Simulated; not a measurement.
Question: The einsteinium ion Es5+, configuration [Rn] 5f8. All-electron calculation, Dirac Kohn-Sham, PBE, spin-unpolarised, spherical densities, finite nucleus; open shells fill j = l - 1/2 first; Fermi nuclear charge, rms radius 5.85 fm (estimated from 0.836 A^(1/3) + 0.57 fm). Program: a radial shooting solver on a logarithmic mesh with Libxc functionals. Some entries of the table are withheld. Estimate them.

orbital  occ.  eigenvalue (eV)  r(max) (bohr)  <1/r> (bohr^-1)
1s1/2       2        -138653.0       0.007067            140.5
2s1/2       2        -26699.28        0.04325            36.18
2p1/2       2              (1)        0.03013            36.24
2p3/2       4              (2)        0.04002            24.82
3s1/2       2        -6943.749         0.1226            13.04
3p1/2       2        -6547.828         0.1129            12.97
3p3/2       4        -5244.966         0.1323            9.940
3d3/2       4        -4619.597         0.1011            9.844
3d5/2       6        -4367.316         0.1062            9.283
4s1/2       2        -1890.823         0.2720            5.598
4p1/2       2        -1706.523         0.2671            5.494
4p3/2       4        -1354.399         0.3039            4.456
4d3/2       4        -1062.555         0.2906            4.283
4d5/2       6        -999.6777         0.3008            4.085
4f5/2       6        -615.2413         0.2515            3.844
4f7/2       8        -597.8852         0.2559            3.770
5s1/2       2        -483.3682         0.5543            2.538
5p1/2       2              (3)         0.5658            2.429
5p3/2       4              (4)         0.6390            2.035
5d3/2       4        -205.1626         0.6769            1.821
5d5/2       6        -191.5602         0.6997            1.743
6s1/2       2        -118.3213          1.147            1.097
6p1/2       2         -94.2893          1.230           0.9951
6p3/2       4         -77.4419          1.411           0.8391
5f5/2       6              (5)         0.8215            1.294
5f7/2       2              (6)         0.8368            1.264

Answer: 
(1) 2p1/2 eigenvalue (eV): -25852.19
(2) 2p3/2 eigenvalue (eV): -20303.45
(3) 5p1/2 eigenvalue (eV): -407.4976
(4) 5p3/2 eigenvalue (eV): -316.7984
(5) 5f5/2 eigenvalue (eV): -68.3703
(6) 5f7/2 eigenvalue (eV): -66.2401

The run behind this took 0.23 s of wall time on one thread (processor not recorded).
